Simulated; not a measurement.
System: iodo(trimethyl)germane, C3H9GeI (charge 0, singlet). 
Structure (B3LYP-D3(BJ)/def2-TZVP minimum search):
SMILES: [CH3][Ge]([CH3])([CH3])[I]
```xyz
14

C      1.7225    -1.1719    -1.3632
Ge     0.1412    -0.0534    -1.0611
C     -1.4842    -0.8576    -1.8056
C      0.4077     1.7851    -1.6869
I     -0.1974     0.0747     1.4836
H      1.9096    -1.2577    -2.4353
H      2.5934    -0.7265    -0.8849
H      1.5627    -2.1664    -0.9496
H     -2.3501    -0.2420    -1.5669
H     -1.3897    -0.9343    -2.8904
H     -1.6338    -1.8531    -1.3906
H      1.2828     2.2210    -1.2076
H     -0.4642     2.3922    -1.4486
H      0.5568     1.7848    -2.7683
```
Charge 0, spin multiplicity 1.

Wanted: atomisation energy (electronic, to ground-state atoms), in kcal/mol. Valence correlation only, unless marked. Open shells are spin-unrestricted. No spin-orbit coupling. Frozen are the shells of the preceding noble gas and the d and f shells that filled before the atom's block. In def2 rows, elements after Kr have scalar-relativistic effective core potentials. The coupled-cluster limit lacks core correlation, which all-electron functionals hold. CBS marks a two-point X^-3 extrapolation of the correlation energy; Hartree-Fock from the larger set.

```tsv
level	program	atomisation energy (kcal/mol)
HF/def2-QZVPP	unnamed code	902.3
```

Question: What does CCSD(T)/CBS(def2-TZVPPD,def2-QZVPPD) give?

Answer: 1190.5 kcal/mol
